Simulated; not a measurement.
Reactions of C3H8AlB, SMILES `B[C](=C)[AlH][CH3]`.

Calculated with an electronic-structure code (gas phase, PBE0-D4/def2-TZVP geometries, no zero-point term in ΔE). CBS: MP2 limit from def2 TZ/QZ plus the TZ coupled-cluster correction, frozen cores. This one scheme is used for every species. Elements past krypton have def2 core potentials. For As, Se, Sn outer-core shells are correlated without core-valence functions, which leaves a few kJ/mol of doubt a bond. Scalar relativity is left out up to krypton. One conformer a species, not always the lowest. Close contacts that the SMILES don't draw, and that count in the energies: H···B 1.36 Å in `B[As](C)[SiH3]`; H···Al 1.94 Å in `B[Se][AlH][CH3]`.

Question: Order these by ΔE at CCSD(T)/CBS, lowest first. (An estimate is asked.)
A. `B[C](=C)[AlH][CH3]` + `C#CN` → `BC#CN` + `C=[CH][AlH][CH3]`
B. `B[C](=C)[AlH][CH3]` + `B[SeH]` → `B[Se][AlH][CH3]` + `BC=C`
C. `B[C](=C)[AlH][CH3]` + `[OH][Al]([Cl])[Cl]` → `B[O][Al]([Cl])[Cl]` + `C=[CH][AlH][CH3]`
D. `B[C](=C)[AlH][CH3]` + `N=C(F)S` → `B/N=C(/F)S` + `C=[CH][AlH][CH3]`
E. `B[C](=C)[AlH][CH3]` + `C[O][Sn][OH]` → `C[O][Sn][O]C` + `B[C](=C)[AlH2]`
F. `B[C](=C)[AlH][CH3]` + silanol → `[CH3][AlH][O][SiH3]` + `BC=C`
G. `B[C](=C)[AlH][CH3]` + H₂ → `BC=C` + `[CH3][AlH2]`
H. `B[C](=C)[AlH][CH3]` + `C[AsH][SiH3]` → `B[As](C)[SiH3]` + `C=[CH][AlH][CH3]`

Answer: F (-164.5 kJ/mol), B (-127.5 kJ/mol), C (-115.1 kJ/mol), D (-90.2 kJ/mol), A (-62.7 kJ/mol), H (-23.7 kJ/mol), G (-12.2 kJ/mol), E (+109.8 kJ/mol).

Largest T1 diagnostic: 0.017, for `C[O][Sn][OH]`.

Wall times of runs on species here (2 to 13 atoms): PBE0-D4/def2-TZVP relaxation (20 runs), 0.15 s to 1.8 min each; PBE0-D4/def2-TZVP vibrational analysis (17 runs), 0.15 s to 3.6 min each. They ran on 2 to 4 threads of various AMD EPYC, Arm Neoverse and Intel Xeon processors (where recorded). Some hosts were shared, and the program was a development build.
